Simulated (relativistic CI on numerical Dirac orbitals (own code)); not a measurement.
# What each ingredient does to the levels of Bh99+

Base calculation: Dirac-Coulomb-Breit CI, separate exchange-only KLI orbitals for each configuration, model QED (radiative potential, 1s self-energy scaled to tabulated hydrogen-like ionisation energies), unscaled Slater integrals.

Configurations in the expansion (outside the closed core 1s2): 2s²2p⁴, 2s2p⁵, 2p⁶, 2s²2p³3s, 2s²2p³3p, 2s²2p³3d, 2p⁵3s, 2p⁵3p, 2s2p⁴3s, 2p⁵3d, 2s2p⁴3p, 2s²2p³4s, 2s²2p³4p, 2s2p⁴3d, 2s²2p³4d, 2s²2p²3s², 2s²2p³4f, 2s²2p²3s3p, 2s²2p³5s, 2s²2p²3s3d, 2s²2p³5p, 2s²2p²3p², 2s²2p³5d, 2s²2p³5f, 2s²2p³5g, 2s²2p²3p3d, 2s²2p²3d², 2s2p³3s², 2s2p⁴4s, 2s2p⁴4p, 2s2p³3s3p, 2s2p⁴4d, 2s2p⁴4f, 2s2p³3s3d, 2s2p³3p², 2s2p³3p3d. Levels of other configurations are missing.

The lowest level and the first level of each name with at least 55 % of one term (blank where a level has no safe partner in the second run):

| Level | Base (eV) | Shift (eV) |
| --- | --- | --- |
| 2s²2p⁴ ³P2 | 0.0 | 0.0 |
| 2s²2p⁴ ¹S0 | 109.9 | +0.1 |
| 2s²2p⁴ ³P1 | 8616.9 | +6.1 |
| 2s²2p⁴ ¹D2 | 8628.8 | +6.1 |
| 2s2p⁵ ³P°2 | 9351.2 | +66.9 |
| 2s2p⁵ ¹P°1 | 9503.1 | +67.1 |
| 2s²2p⁴ ³P0 | 17350.3 | +12.7 |
| 2s2p⁵ ³P°0 | 18013.5 | +73.2 |
| 2s2p⁵ ³P°1 | 18056.3 | +73.2 |
| 2p⁶ ¹S0 | 18924.3 | +133.8 |
| 2s²2p³3p ³P0 | 20233.5 | +13.0 |
| 2s²2p³3d ³P°0 | 20354.9 | +18.5 |
| 2s²2p³3s ³D°3 | 26044.7 | +0.8 |
| 2s²2p³3s ³S°1 | 26049.8 | +0.8 |

At this charge energies of transitions that change n are usually good to better than 1 %, and those within a shell (Δn = 0) to a few per cent.

(1) One thing was changed in a second run, which moved the levels as shown. Which?
A. Breit term removed
B. P86 correlation estimate
C. configuration mixing switched off
D. QED terms removed

## Answers

(1) D. QED terms removed. QED shifts follow the density of s (and p1/2) electrons at the nucleus, so configurations move by their count of such electrons; where none moves, the smaller shifts of p3/2 electrons and of j = l + 1/2 against j = l − 1/2 set the pattern.

LS names give the leading component of a level, which can be under half, so a name can repeat, a term be missing and a line seem to break the LS rules.

Run times: of two timed runs behind this, the shorter needed 1.3 s of wall time and the longer 4.2 s, on one thread (processor not recorded).
